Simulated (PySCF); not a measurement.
Telling isomers of C$_{4}$H$_{7}$F$_{3}$Si$_{2}$ apart by NMR

[PySCF 2.14: shieldings: GIAO PBE0/pcSseg-1; geometry: GFN2-xTB; one averaged value for each set of equivalent atoms; gas phase; non-relativistic Hamiltonian; one conformer]

Shifts are taken against calculated references (same method and geometry level): $^{1}$H, $^{13}$C vs TMS. Splittings of carbon signals by F and P are missing where no couplings were computed. Where no couplings were computed, multiplicities follow the n + 1 count of equivalent neighbours, and m marks all less simple cases (inequivalent or close neighbours, rings, F or P nearby). Shifts are as computed. Against solution values, carbons near 30 ppm lie about +3 ppm off and those near 130 ppm about +5 ppm (rms about the fit 2.1 ppm; single classes can miss by 10 ppm). Of 1328 compounds with measured shifts, 309 miss one by over three times the rms of a fit or turn the order of signals round; such compounds aren't used in these exercises. Signals without a measured value on file couldn't be tested in this way; 1H shifts scatter by 0.2 ppm about their fit, and single ones miss by 0.5 ppm.

(1) Tabulate the signals of `C=C1[SiH2]C[Si@H]1C(F)(F)F`, `CC1=C(F)[SiH2][Si@@H]1C(F)F` and their relative energies.

(2) What is the quickest way to tell C=C1[SiH2]C[Si@H]1C(F)(F)F from CC1=C(F)[SiH2][Si@@H]1C(F)F?

Answers

(1) 
```json
{"SMILES": "C=C1[SiH2]C[Si@H]1C(F)(F)F", "carbon types": "2×C 2×CH2", "δC": "159.5, 159.1, 140.0, -6.7", "δH": "6.98 (m, 1H), 6.84 (m, 1H), 5.27 (m, 1H), 5.07 (m, 1H), 5.03 (m, 1H), 0.78 (m, 1H), 0.69 (m, 1H)", "E rel. (kcal/mol)": "0.0"}
{"SMILES": "CC1=C(F)[SiH2][Si@@H]1C(F)F", "carbon types": "2×C 1×CH 1×CH3", "δC": "182.0, 150.6, 127.0, 15.6", "δH": "6.61 (m, 1H), 4.99 (m, 1H), 4.81 (m, 1H), 4.74 (m, 1H), 2.11 (s, 3H)", "E rel. (kcal/mol)": "15.9"}
```

Energies are electronic energies at PBE0/pcSseg-1 on these geometries, without zero-point or thermal terms, each for the one conformer computed, which needn't be the lowest.

(2) Both give the same number of carbon signals, but DEPT or the intensities differ. The first has a terminal =CH2 carbon at 159.5 ppm, the second an sp3 CH bonded to 2 F and Si at 127.0 ppm. Their most deshielded carbons lie at 159.5 and 182.0 ppm.

Cost: of two timed runs behind this (PBE0/pcSseg-1 NMR shielding; inputs of 16 atoms), the shorter needed 45 s of wall time and the longer 2.1 min, on one thread of Arm Neoverse V2 or Intel Xeon at 2.5 GHz. The hosts were shared with other jobs, which can slow a run.
